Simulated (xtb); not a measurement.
CH4FNOSW, SMILES [O]([W]([F])(=[NH])=[S])C, multiplicity 1. All values are semi-empirical tight-binding results from xtb (GFN2-xTB unless named), good for trends rather than for accurate numbers. Geometry optimised at GFN2-xTB. The spin state was assumed, not searched. Other conformers were not sampled.

For metal compounds this method's bond lengths and energies can be far off.

- orbital gap = 2.47 eV
- zero-point energy = 34.6 kcal/mol
- G − E(el) at 298.15 K (modified RRHO) = 11.7 kcal/mol
